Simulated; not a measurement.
Reactions of C$_{2}$H$_{7}$BO$_{2}$Te, SMILES `CC[Te]B(O)O`.

Isolated molecules relaxed with PBE0-D4/def2-TZVP; ΔE leaves out vibrations. CCSD(T)/CBS is the MP2 limit (def2-TZVPP, def2-QZVPP) plus CCSD(T) − MP2 in def2-TZVPP, frozen cores. This one scheme is used for every species, atoms too. Functionals use def2-TZVPP. No spin–orbit coupling; open shells (•) take unrestricted orbitals. Spin–orbit coupling would lower the free atoms: a little for B, C, O; strongly for Te. Elements past krypton have def2 core potentials. For Te outer-core shells are correlated without core-valence functions, so the limit isn't a true one: a few kJ/mol of doubt a bond, and 10 to 20 or more in all where bonds break to atoms. One conformer a species, not always the lowest.

```tsv
reaction	CCSD(T)/CBS(def2) (kcal/mol)
`CC[Te]B(O)O` + H₂ → `C[Te]B(O)O` + CH₄	-16.4
`CC[Te]B(O)O` → B• + 2 C• + 7 H• + 2 O• + Te•	?
`CC[Te]B(O)O` + `OB(O)O` → `OB(O)OB(O)O` + `CC[TeH]`	-17.1
`CC[Te]B(O)O` + propane → `CC(C)[Te]B(O)O` + ethane	-1.9
`CC[Te]B(O)O` + silanol → `OB(O)O[SiH3]` + `CC[TeH]`	-20.6
`CC[Te]B(O)O` + `FC(F)(F)S` → `OB(O)SC(F)(F)F` + `CC[TeH]`	-3.8
`CC[Te]B(O)O` → `OB(O)[TeH]` + ethylene	?
`CC[Te]B(O)O` + trifluoromethane → `OB(O)[Te]C(F)(F)F` + ethane	5.2
`CC[Te]B(O)O` + `C[NH][AlH2]` → `CC[N](C)[AlH2]` + `OB(O)[TeH]`	9.6
`CC[Te]B(O)O` + `C[SiH3]` → `C[SiH2][Te]B(O)O` + ethane	?
```

Q: Fill in the missing values. (Estimate.)

A: The calculation gave: `CC[Te]B(O)O` → B• + 2 C• + 7 H• + 2 O• + Te•: +1218.4 kcal/mol; `CC[Te]B(O)O` → `OB(O)[TeH]` + ethylene: +29.0 kcal/mol; `CC[Te]B(O)O` + `C[SiH3]` → `C[SiH2][Te]B(O)O` + ethane: -23.6 kcal/mol.

Largest T1 diagnostic: 0.014, for B•.

Wall times of runs on species here (2 to 16 atoms): PBE0-D4/def2-TZVPP single point (22 runs), 0.05 to 7.5 s each on 2 to 4 threads, plus one NVIDIA H100 GPU for 5 of the runs; PBE0-D4/def2-TZVP vibrational analysis (17 runs), 0.15 s to 3.9 min each on 2 to 4 threads, plus one NVIDIA H100 GPU for one of the runs. They ran on various AMD EPYC and Arm Neoverse processors (where recorded). Some hosts and some GPUs were shared with other jobs. The program was a development build.
